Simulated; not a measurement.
`NC[CH2][ZnH]` + BH₃ → `BC[CH2][ZnH]` + NH₃  (formal exchange of groups at a C–N bond)

Calculated with an electronic-structure code (gas phase, PBE0-D4/def2-TZVP geometries, no zero-point term in ΔE). CCSD(T)/CBS is the MP2 limit (def2-TZVPP, def2-QZVPP) plus CCSD(T) − MP2 in def2-TZVPP, frozen cores. This one scheme is used for every species. DFT in def2-TZVPP. B3LYP here is the variant with VWN-RPA as its local correlation; programs differ in this. Scalar relativity is left out up to krypton. One conformer a species, not always the lowest. Close contacts that the SMILES don't draw, and that count in the energies: Zn···N 2.48 Å in `NC[CH2][ZnH]`.

**Question.** Is it downhill or uphill in electronic energy at CCSD(T)/CBS, and by how much? (Estimate.)

**Answer.** The program gave: Downhill: ΔE = -60.9 kJ/mol.

**Question.** What do these levels give: r2SCAN-D4, PBE0-D4, B3LYP-D4, ωB97X-V, B2PLYP, HF/def2-TZVPP, MP2/def2-TZVPP, CCSD/def2-TZVPP, HF/def2-QZVPP, MP2/def2-QZVPP, HF/CBS(def2), CCSD/CBS(def2)? (Estimate.)

**Answer.** The calculation gave: r2SCAN-D4 -64.6, PBE0-D4 -64.2, B3LYP-D4 -61.9, ωB97X-V -56.2, B2PLYP -60.6, HF/def2-TZVPP -47.1, MP2/def2-TZVPP -59.8, CCSD/def2-TZVPP -56.0, HF/def2-QZVPP -48.2, MP2/def2-QZVPP -62.7, HF/CBS(def2) -48.4, CCSD/CBS(def2) -60.4 kJ/mol.

Largest T1 diagnostic among the species: 0.014.

In def2-TZVPP, CCSD(T) changes the Hartree–Fock value by −9.3 kJ/mol (the triples alone add −0.5 kJ/mol) and MP2 changes it by −12.6 kJ/mol. From PBE to PBE0 (25 % exact exchange), in def2-TZVPP and without D4, ΔE moves by +3.9 kJ/mol.

Wall times of runs on species here (4 to 11 atoms): CCSD(T)/def2-TZVPP single point (2 runs), 0.85 to 1.6 s each on 2 threads; B3LYP-D4/def2-TZVPP single point (4 runs), 0.55 to 6.5 s each on 2 to 4 threads; CCSD(T)/def2-QZVPP single point (2 runs), 4.6 to 10 s each on 2 threads; PBE0-D4/def2-TZVP relaxation (4 runs), 2 to 39 s each on 2 to 4 threads. They ran on various AMD EPYC processors (where recorded). Some hosts were shared, so the times are rough. The program was a development build.
